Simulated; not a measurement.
Species: the tungsten ion W4+. Configuration: [Xe] 4f14 5f2 (not the ground configuration). All-electron calculation, scalar-relativistic Kohn-Sham, exchange-only r2SCAN, spin-unpolarised, spherical densities, finite nucleus; meta-GGA in the generalised Kohn-Sham scheme; Fermi nuclear charge, rms radius 5.3658 fm. Program: a radial shooting solver on a logarithmic mesh with Libxc functionals.

Normalised radial functions P(r) = r R(r), r in bohr:

| r | 5s |
|---|---|
| 0.002314 | 0.1184 |
| 0.003651 | 0.1540 |
| 0.005761 | 0.1844 |
| 0.00909 | 0.1889 |
| 0.01446 | 0.1311 |
| 0.02281 | -0.0186 |
| 0.03599 | -0.2230 |
| 0.05678 | -0.2865 |
| 0.0903 | 0.0377 |
| 0.1425 | 0.4264 |
| 0.2248 | 0.0122 |
| 0.3546 | -0.6330 |
| 0.5595 | 0.1514 |
| 0.8899 | 1.1445 |
| 1.404 | 0.7508 |
| 2.215 | 0.1367 |
| 3.495 | 0.0050 |
| 5.559 | 0.0000 |
| 8.77 | 0.0000 |

5s: eigenvalue -134.71 eV, 4 radial nodes at r = 0.0218, 0.0871, 0.226, 0.531 bohr, <r> = 1.05 bohr, 90 % of the charge inside 1.50 bohr.

Timing: the run behind this took 0.19 s (wall time) on one thread (processor not recorded).
